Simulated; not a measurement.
Isolated molecules relaxed with PBE0-D4/def2-TZVP; ΔE leaves out vibrations. CCSD(T)/CBS is the MP2 limit (def2-TZVPP, def2-QZVPP) plus CCSD(T) − MP2 in def2-TZVPP, frozen cores. Functionals use def2-TZVPP. B3LYP here is the variant with VWN-RPA as its local correlation; programs differ in this. One conformer a species, not always the lowest.

`CNB(Cl)Cl` + `CCO` → `CCOB(Cl)Cl` + CH₃NH₂  (ligand exchange at a B–N bond)

| level | ΔE (kJ/mol) | difference from CCSD(T)/CBS |
| --- | --- | --- |
| PBE-D4 | 0.3 | 3.1 |
| r2SCAN-D4 | -3.8 | -1.0 |
| B97M-V | -8.0 | -5.2 |
| PBE0-D4 | 0.5 | 3.3 |
| B3LYP-D4 | -4.1 | -1.3 |
| BHLYP-D4 | -5.0 | -2.2 |
| CAM-B3LYP-D4 | -4.4 | -1.6 |
| ωB97X-V | -4.0 | -1.2 |
| B2PLYP | -3.8 | -1.0 |
| PBE | 1.2 | 4.0 |
| PBE0 | 1.4 | 4.2 |
| BHLYP | -3.8 | -1.0 |
| CCSD/def2-SVP | -7.8 | -5.0 |
| HF/def2-TZVPP | -8.2 | -5.4 |
| MP2/def2-TZVPP | -2.8 | 0.0 |
| SCS-MP2/def2-QZVPP | -3.4 | -0.6 |
| CCSD(T)/CBS | -2.8 | 0 |

Largest T1 diagnostic among the species: 0.011.

At CCSD(T), def2-SVP lies −5.7 kJ/mol from the extrapolated value and def2-TZVPP −1.5 kJ/mol. Leaving LDA and LC-ωPBE aside and taking each functional with its dispersion term where it has one, the values, not all of them listed here, spread over 8.6 kJ/mol, from B97M-V to HSE06-D4. In def2-TZVPP, CCSD(T) changes the Hartree–Fock value by +3.9 kJ/mol (the triples alone add −0.2 kJ/mol) and MP2 changes it by +5.4 kJ/mol.

CCSD(T)/CBS has its own doubt, a few kJ/mol and more with outer-core shells, so smaller differences from it don't rank the levels.

Wall-clock times of runs on species here (7 to 11 atoms): PBE-D4/def2-TZVPP single point (4 runs), 1.1 to 13 s each; CAM-B3LYP-D4/def2-TZVPP single point (4 runs), 1.4 to 28 s each; LC-wPBE/def2-TZVPP single point (2 runs), 2 to 23 s each; PBE0-D4/def2-TZVP vibrational analysis (3 runs), 25 to 92 s each. They ran on 2 to 4 threads of Arm Neoverse V2 (where recorded). Some hosts were shared, so the times are rough. The program was a development build.
